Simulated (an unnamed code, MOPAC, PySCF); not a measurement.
C12H24O24Ti6 with the pieces (SMILES) C[O-], O=C[O-], neutral singlet in the gas phase. The multiplicity was assumed; other spin states weren't computed. The geometry has S6 symmetry (within 0.05 Å) and had no frequency check at the DFT level, so a distortion to lower symmetry isn't ruled out.

Cartesian coordinates (Å):
```xyz
66

Ti     1.9711     0.3650     1.2014
O      0.6167     1.6129     0.9342
Ti    -1.2997     1.5237     1.2019
O     -1.7032    -0.2731     0.9364
Ti    -0.6676    -1.8883     1.2034
O      1.0895    -1.3393     0.9367
Ti     0.6689     1.8876    -1.2030
O      1.7043     0.2721    -0.9364
Ti    -1.9700    -0.3659    -1.2011
O     -1.0888     1.3389    -0.9362
Ti     1.3009    -1.5243    -1.2028
O     -0.6154    -1.6133    -0.9346
O      3.3329     1.8802     0.9312
O      2.4823     2.9072    -0.8971
C      3.3382     2.7567     0.0153
H      4.2001     3.4720     0.0232
O      0.0377     3.8251    -0.9351
O     -1.2770     3.6035     0.8934
C     -0.7191     4.2685    -0.0199
H     -0.9076     5.3726    -0.0286
O     -3.2934     1.9449     0.9347
O     -3.7595     0.6942    -0.8928
C     -4.0562     1.5106     0.0200
H     -5.1069     1.8986     0.0297
O     -3.3314    -1.8813    -0.9315
O     -2.4813    -2.9080     0.8971
C     -3.3367    -2.7579    -0.0157
H     -4.1986    -3.4733    -0.0239
O     -0.0366    -3.8255     0.9350
O      1.2775    -3.6041    -0.8940
C      0.7197    -4.2692     0.0193
H      0.9078    -5.3733     0.0281
O      3.2941    -1.9459    -0.9345
O      3.7601    -0.6955     0.8931
C      4.0569    -1.5120    -0.0195
H      5.1074    -1.9004    -0.0289
O      2.0469     0.1690     2.9655
C      2.1223    -0.7632     4.0034
H      1.4813    -1.6435     3.7746
H      3.1732    -1.1026     4.1423
H      1.7707    -0.3039     4.9551
O      0.8783     1.8537    -2.9671
C      1.7290     1.4543    -4.0011
H      2.1681     0.4580    -3.7722
H      1.1610     1.3833    -4.9562
H      2.5505     2.1936    -4.1329
O     -1.1654     1.6890     2.9657
C     -0.3937     2.2255     4.0000
H      0.6883     2.1155     3.7662
H     -0.6299     3.3042     4.1386
H     -0.6096     1.6913     4.9529
O     -2.0465    -0.1686    -2.9650
C     -2.1240     0.7669    -4.0002
H     -1.4821     1.6460    -3.7701
H     -1.7749     0.3099    -4.9538
H     -3.1750     1.1073    -4.1353
O     -0.8783    -1.8545     2.9673
C     -1.7318    -1.4550     3.9989
H     -2.1650    -0.4556     3.7722
H     -2.5578    -2.1904     4.1236
H     -1.1677    -1.3905     4.9568
O      1.1664    -1.6894    -2.9664
C      0.3948    -2.2250    -4.0008
H     -0.6876    -2.1101    -3.7700
H      0.6146    -1.6938    -4.9545
H      0.6264    -3.3052    -4.1361
```
Charge 0, spin multiplicity 1.

All levels are single points at this geometry (PBE-D3(BJ)/def2-SVP); Pople sets use spherical d functions. Orbital energies aren't observables, and empty levels follow the basis.

| level | HOMO (eV) | LUMO (eV) | gap (eV) | dipole (D) | vertical IE, Delta-SCF (eV) |
|---|---|---|---|---|---|
| B3LYP-D3(BJ)/def2-SVP in the unnamed code | -7.72 | -2.59 | 5.13 | 0.01 | – |
| PBE-D3(BJ)/def2-SVP in the unnamed code | -6.45 | -3.14 | 3.32 | 0.01 | 8.08 |
| PBE0-D3(BJ)/def2-SVP in the unnamed code | -8.01 | -2.38 | 5.63 | 0.01 | – |
| HF/STO-3G in PySCF | -8.33 | 6.62 | 14.94 | 0.01 | – |
| PM6 in MOPAC | -10.42 | -1.16 | 9.26 | 0.01 | – |
| PM7 in MOPAC | -8.88 | 0.35 | 9.23 | 0.01 | – |

The unnamed code is a quantum-chemistry and plane-wave program.
